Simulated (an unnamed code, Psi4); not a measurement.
## Worked example: In(CH3)Cl2 + C2HClF2 → InCl3 + C3H4F2

Species: In(CH3)Cl2, singlet; C2HClF2 `F/C=C(\F)Cl`, singlet; InCl3 `[Cl][In]([Cl])[Cl]`, singlet; C3H4F2 `C/C(F)=C/F`, singlet. The partners trade CH3 for Cl: In–CH3 and C–Cl bonds give way to In–Cl and C–CH3.

Shapes, held fixed at every level: PBE0-D4/def2-TZVP. Programs: the unnamed code. Electronic energies: no zero-point or thermal term.

At CCSD(T)/def2-TZVPP; 1 Eh = 2625.50 kJ/mol:

| species | energy (Eh) |
| --- | --- |
| In(CH3)Cl2 | -1148.887979 |
| C2HClF2 | -735.827028 |
| InCl3 | -1568.820905 |
| C3H4F2 | -315.952631 |

Q: Work out ΔE of the reaction at this level.

A: 
1. Products less reactants: (-1568.820905) + (-315.952631) − [(-1148.887979) + (-735.827028)] = -0.058529 Eh = -153.7 kJ/mol.

Other levels give -190.0 (HF/def2-TZVPP) to -154.2 kJ/mol (B3LYP-D4/def2-TZVPP). No measured value is set beside it here. For atoms past krypton def2 sets carry core potentials with scalar relativity. Outer-core shells of In are correlated in most correlated rows, in sets that cover them unevenly.

Time and hardware: 23 timed runs behind this (inputs of 4 to 9 atoms) took 1.3 s to 5.1 min of wall time each (median 5.5 s), on 1 to 4 threads of AMD EPYC 9R45 (Zen 5) or Arm Neoverse V1 (where recorded). Some hosts were shared, so the times are rough. The unnamed code was a development build.
